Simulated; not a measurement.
The geometry has C3v symmetry (within 0.05 Å) and had no frequency check at the DFT level, so a distortion to lower symmetry isn't ruled out.

Species: As7Ga7H20 nanodot (charge 0, multiplicity 1).

Level of theory: PBE-D3(BJ)/def2-SVP run with an electronic-structure code. No frequencies were computed at this level.

Input:
```yaml
crystal:
  periodic: [false, false, false]
  atoms:
    - { symbol: As, position_ang: [-2.1177, 0.7073, 0.7073] }
    - { symbol: Ga, position_ang: [-0.7052, -0.7052, 2.1198] }
    - { symbol: Ga, position_ang: [-0.7052, 2.1198, -0.7052] }
    - { symbol: As, position_ang: [0.7073, -2.1177, 0.7073] }
    - { symbol: As, position_ang: [0.7073, 0.7073, -2.1177] }
    - { symbol: Ga, position_ang: [2.1198, -0.7052, -0.7052] }
    - { symbol: Ga, position_ang: [-3.5302, -0.7052, -0.7052] }
    - { symbol: As, position_ang: [-2.1177, -2.1177, -2.1177] }
    - { symbol: Ga, position_ang: [-0.7052, -3.5302, -0.7052] }
    - { symbol: Ga, position_ang: [-0.7052, -0.7052, -3.5302] }
    - { symbol: As, position_ang: [0.7073, 0.7073, 3.5323] }
    - { symbol: As, position_ang: [0.7073, 3.5323, 0.7073] }
    - { symbol: Ga, position_ang: [2.1198, 2.1198, 2.1198] }
    - { symbol: As, position_ang: [3.5323, 0.7073, 0.7073] }
    - { symbol: H, position_ang: [-3.0069, 1.5964, 1.5964] }
    - { symbol: H, position_ang: [-1.6117, -1.6117, 3.0262] }
    - { symbol: H, position_ang: [-1.6117, 3.0262, -1.6117] }
    - { symbol: H, position_ang: [1.5964, -3.0069, 1.5964] }
    - { symbol: H, position_ang: [1.5964, 1.5964, -3.0069] }
    - { symbol: H, position_ang: [3.0262, -1.6117, -1.6117] }
    - { symbol: H, position_ang: [-4.4367, 0.2012, -1.6117] }
    - { symbol: H, position_ang: [-4.4367, -1.6117, 0.2012] }
    - { symbol: H, position_ang: [-3.0069, -3.0069, -3.0069] }
    - { symbol: H, position_ang: [0.2012, -4.4367, -1.6117] }
    - { symbol: H, position_ang: [-1.6117, -4.4367, 0.2012] }
    - { symbol: H, position_ang: [0.2012, -1.6117, -4.4367] }
    - { symbol: H, position_ang: [-1.6117, 0.2012, -4.4367] }
    - { symbol: H, position_ang: [-0.1819, 1.5964, 4.4214] }
    - { symbol: H, position_ang: [1.5964, -0.1819, 4.4214] }
    - { symbol: H, position_ang: [-0.1819, 4.4214, 1.5964] }
    - { symbol: H, position_ang: [1.5964, 4.4214, -0.1819] }
    - { symbol: H, position_ang: [3.0262, 3.0262, 3.0262] }
    - { symbol: H, position_ang: [4.4214, -0.1819, 1.5964] }
    - { symbol: H, position_ang: [4.4214, 1.5964, -0.1819] }
basis:
  gaussian: { orbitals: def2-svp }
hamiltonian:
  xc: pbe
  dispersion: d3bj
relax:
  max_steps: 150
  f_tol: 0.02
scf:
  lower_state_search: "off"
```

Output:

```
Functional definition: PBE
these checks for a lower state are left out or cut short: stability, starts, cluster_reference, orbital_swaps, neighbouring_geometries, increment
6186 factors; their error is unknown
mean field evaluation 1: about -792637.6230 eV, gradient 8.7e1 eV
mean field evaluation 2: about -792461.9407 eV, gradient 2.0e2 eV
mean field evaluation 4: about -792645.2344 eV, gradient 3.1e1 eV
mean field evaluation 8: about -792648.3338 eV, gradient 2.1e0 eV
mean field evaluation 16: about -792647.9340 eV, gradient 3.1e-2 eV
mean field -792647.93402647 eV, -29129.2742994062 hartree, gradient 6.1e-6 eV, S^2 0.000000; 0 other end points of the search recorded, 0 dependent functions left out
reference -792647.93411123 eV, -29129.2743025210 hartree; 234, 234 occupied and 314, 314 virtual orbitals, 6186 factors
relax step   1: F+E_penalty+E_count = -792649.98541335 eV  Δ(F+E_penalty+E_count) = +0.000e0 eV  max|allowed force component| = 1.188e0 eV/Å  Δτ_max = 0.0000 Å  (24 SCF iters, accepted)
these checks for a lower state are left out or cut short: stability, starts, cluster_reference, orbital_swaps, neighbouring_geometries, increment
6186 factors; their error is unknown
mean field evaluation 32: about -792649.4161 eV, gradient 2.1e-5 eV
mean field -792649.41609052 eV, -29129.3287642552 hartree, gradient 1.4e-6 eV, S^2 0.000000; 0 other end points of the search recorded, 0 dependent functions left out
reference -792649.41617633 eV, -29129.3287674088 hartree; 234, 234 occupied and 314, 314 virtual orbitals, 6186 factors
relax step   2: F+E_penalty+E_count = -792651.45818928 eV  Δ(F+E_penalty+E_count) = -1.473e0 eV  max|allowed force component| = 4.109e-1 eV/Å  Δτ_max = 0.1948 Å  (25 SCF iters, accepted)
these checks for a lower state are left out or cut short: stability, starts, cluster_reference, orbital_swaps, neighbouring_geometries, increment
6186 factors; their error is unknown
mean field -792649.54920096 eV, -29129.3336559736 hartree, gradient 1.3e-6 eV, S^2 0.000000; 0 other end points of the search recorded, 0 dependent functions left out
reference -792649.54928732 eV, -29129.3336591475 hartree; 234, 234 occupied and 314, 314 virtual orbitals, 6186 factors
relax step   3: F+E_penalty+E_count = -792651.56930834 eV  Δ(F+E_penalty+E_count) = -1.111e-1 eV  max|allowed force component| = 1.069e-1 eV/Å  Δτ_max = 0.0814 Å  (20 SCF iters, accepted)
these checks for a lower state are left out or cut short: stability, starts, cluster_reference, orbital_swaps, neighbouring_geometries, increment
6186 factors; their error is unknown
mean field -792649.56724316 eV, -29129.3343190124 hartree, gradient 2.2e-6 eV, S^2 0.000000; 0 other end points of the search recorded, 0 dependent functions left out
reference -792649.56732970 eV, -29129.3343221928 hartree; 234, 234 occupied and 314, 314 virtual orbitals, 6186 factors
relax step   4: F+E_penalty+E_count = -792651.58296426 eV  Δ(F+E_penalty+E_count) = -1.366e-2 eV  max|allowed force component| = 6.041e-2 eV/Å  Δτ_max = 0.0579 Å  (21 SCF iters, accepted)
these checks for a lower state are left out or cut short: stability, starts, cluster_reference, orbital_swaps, neighbouring_geometries, increment
6186 factors; their error is unknown
mean field -792649.57216792 eV, -29129.3344999938 hartree, gradient 1.8e-6 eV, S^2 0.000000; 0 other end points of the search recorded, 0 dependent functions left out
reference -792649.57225450 eV, -29129.3345031757 hartree; 234, 234 occupied and 314, 314 virtual orbitals, 6186 factors
relax step   5: F+E_penalty+E_count = -792651.58739285 eV  Δ(F+E_penalty+E_count) = -4.429e-3 eV  max|allowed force component| = 3.118e-2 eV/Å  Δτ_max = 0.0237 Å  (21 SCF iters, accepted)
these checks for a lower state are left out or cut short: stability, starts, cluster_reference, orbital_swaps, neighbouring_geometries, increment
6186 factors; their error is unknown
mean field evaluation 64: about -792649.5736 eV, gradient 2.0e-5 eV
mean field -792649.57357035 eV, -29129.3345515324 hartree, gradient 1.7e-6 eV, S^2 0.000000; 0 other end points of the search recorded, 0 dependent functions left out
reference -792649.57365696 eV, -29129.3345547150 hartree; 234, 234 occupied and 314, 314 virtual orbitals, 6186 factors
relax step   6: F+E_penalty+E_count = -792651.58874332 eV  Δ(F+E_penalty+E_count) = -1.350e-3 eV  max|allowed force component| = 9.557e-3 eV/Å  Δτ_max = 0.0190 Å  (21 SCF iters, accepted)
Total energy: -792651.58882992 eV, -29129.4086109555 hartree
Atom 0 at    -2.128250     0.619657     0.619657 Å, force     0.001282    -0.002604    -0.002604 eV/Å
Atom 1 at    -0.822919    -0.822408     2.122261 Å, force     0.002212     0.002299    -0.001467 eV/Å
Atom 2 at    -0.822919     2.122261    -0.822408 Å, force     0.002212    -0.001467     0.002299 eV/Å
Atom 3 at     0.619518    -2.127737     0.619877 Å, force    -0.002632     0.000979    -0.002672 eV/Å
Atom 4 at     0.619518     0.619877    -2.127737 Å, force    -0.002632    -0.002672     0.000979 eV/Å
Atom 5 at     2.122007    -0.822729    -0.822729 Å, force    -0.001499     0.002252     0.002252 eV/Å
Atom 6 at    -3.772267    -0.772347    -0.772347 Å, force     0.000914     0.002710     0.002710 eV/Å
Atom 7 at    -2.049467    -2.049603    -2.049603 Å, force    -0.000004     0.000067     0.000067 eV/Å
Atom 8 at    -0.772033    -3.772154    -0.772115 Å, force     0.002739     0.000897     0.002681 eV/Å
Atom 9 at    -0.772033    -0.772115    -3.772154 Å, force     0.002739     0.002681     0.000897 eV/Å
Atom 10 at     0.732305     0.732250     3.416121 Å, force     0.003884     0.004024    -0.009557 eV/Å
Atom 11 at     0.732305     3.416121     0.732250 Å, force     0.003884    -0.009557     0.004024 eV/Å
Atom 12 at     2.304467     2.304152     2.304152 Å, force    -0.002117    -0.001997    -0.001997 eV/Å
Atom 13 at     3.416247     0.732068     0.732068 Å, force    -0.009555     0.003906     0.003906 eV/Å
Atom 14 at    -2.902178     1.552131     1.552131 Å, force     0.002389    -0.000573    -0.000573 eV/Å
Atom 15 at    -1.618194    -1.617786     3.226040 Å, force     0.001809     0.001783    -0.001240 eV/Å
Atom 16 at    -1.618194     3.226040    -1.617786 Å, force     0.001809    -0.001240     0.001783 eV/Å
Atom 17 at     1.552097    -2.901455     1.552436 Å, force    -0.000722     0.002501    -0.000705 eV/Å
Atom 18 at     1.552097     1.552436    -2.901455 Å, force    -0.000722    -0.000705     0.002501 eV/Å
Atom 19 at     3.225569    -1.618205    -1.618205 Å, force    -0.001261     0.001761     0.001761 eV/Å
Atom 20 at    -4.498401     0.288484    -1.691915 Å, force    -0.000419    -0.000608    -0.001378 eV/Å
Atom 21 at    -4.498401    -1.691915     0.288484 Å, force    -0.000419    -0.001378    -0.000608 eV/Å
Atom 22 at    -2.932828    -2.933023    -2.933023 Å, force     0.002484     0.002375     0.002375 eV/Å
Atom 23 at     0.289024    -4.497964    -1.691684 Å, force    -0.000575    -0.000361    -0.001352 eV/Å
Atom 24 at    -1.691598    -4.498461     0.288594 Å, force    -0.001322    -0.000369    -0.000631 eV/Å
Atom 25 at     0.289024    -1.691684    -4.497964 Å, force    -0.000575    -0.001352    -0.000361 eV/Å
Atom 26 at    -1.691598     0.288594    -4.498461 Å, force    -0.001322    -0.000631    -0.000369 eV/Å
Atom 27 at    -0.040467     1.572173     4.430639 Å, force    -0.003839     0.006803    -0.000866 eV/Å
Atom 28 at     1.572000    -0.041002     4.430457 Å, force     0.006822    -0.003861    -0.000899 eV/Å
Atom 29 at    -0.040467     4.430639     1.572173 Å, force    -0.003839    -0.000866     0.006803 eV/Å
Atom 30 at     1.572000     4.430457    -0.041002 Å, force     0.006822    -0.000899    -0.003861 eV/Å
Atom 31 at     3.212813     3.212444     3.212444 Å, force    -0.006769    -0.006758    -0.006758 eV/Å
Atom 32 at     4.430663    -0.040970     1.571874 Å, force    -0.000891    -0.003837     0.006698 eV/Å
Atom 33 at     4.430663     1.571874    -0.040970 Å, force    -0.000891     0.006698    -0.003837 eV/Å
Dipole moment:     1.287664     1.287737     1.287737 e Å
Checks for a lower state left out: stability, starts, cluster_reference, orbital_swaps, neighbouring_geometries, increment
```

Cost: roughly 8 core-minutes.
